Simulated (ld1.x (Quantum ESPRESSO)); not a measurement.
## zirconium (Zr): ultrasoft pseudisation with LDA (PZ), fully relativistic reference atom.

* Element: zirconium (Zr)
* Generator: ld1.x (Quantum ESPRESSO) 7.5
* Type: ultrasoft
* Functional: LDA (PZ)
* Relativity: fully relativistic
* Frozen core: [Ar] 3d10
* Valence charge: 12
* Reference configuration: 4s2 4p6 4d2 5s2 5p0
* Partial waves: 4s (bound): rcut 2.00, rcutus 2.40 bohr; 5s (bound): rcut 2.00, rcutus 2.40 bohr; 4p (bound): rcut 2.50, rcutus 2.90 bohr; 5p (bound, empty): rcut 2.50, rcutus 2.90 bohr; 4d (bound): rcut 1.60, rcutus 2.05 bohr; 4d channel at 2.75 Ry: rcut 1.60, rcutus 2.05 bohr
* Local potential: all-electron potential smoothed inside 1.75 bohr (lloc = -1)
* Core correction: Bessel-smoothed model core inside 1.65 bohr
* Augmentation charge: PSQ, radius 1.75 bohr

Open shells are filled in proportion to 2j + 1 (rel_dist='average').

All-electron outer shells of the reference configuration (LDA (PZ), scalar-relativistic, ld1.x):

| shell | level (eV) | outermost node (bohr) | outermost maximum (bohr) |
| --- | --- | --- | --- |
| 3p | -317.24 | 0.18 | 0.40 |
| 3d | -174.95 | – | 0.35 |
| 4s | -54.51 | 0.55 | 1.08 |
| 4p | -32.50 | 0.56 | 1.17 |
| 5s | -4.60 | 1.47 | 3.11 |
| 4d | -3.74 | 0.58 | 1.61 |
| 5p | -1.55 | 1.70 | 4.15 |

(1) Is the overlap operator S = 1 + Σ q|β⟩⟨β| positive definite (Bessel basis up to 400 Ry)?

Answers

(1) No: its lowest eigenvalue is -19.377, in the d3/2 channel, so the generalised eigenproblem breaks down once the basis is large enough.

Its largest configuration-test error is -27 meV (4s2 4p6 4d1 5s0 5p0). Test run stopped at test 5 of 7 (negative rho).

The ghost test of this file was not conclusive. Its overlap operator is not positive definite in a basis up to 400 Ry (lowest eigenvalue d3/2 -19.38, d5/2 -7.65), so the file is unfit for use: the generalised eigenproblem breaks down once the basis is large enough, and its test numbers describe a broken file.

Timing: the calculation behind this took 3 s (wall time) on one thread (processor not recorded).
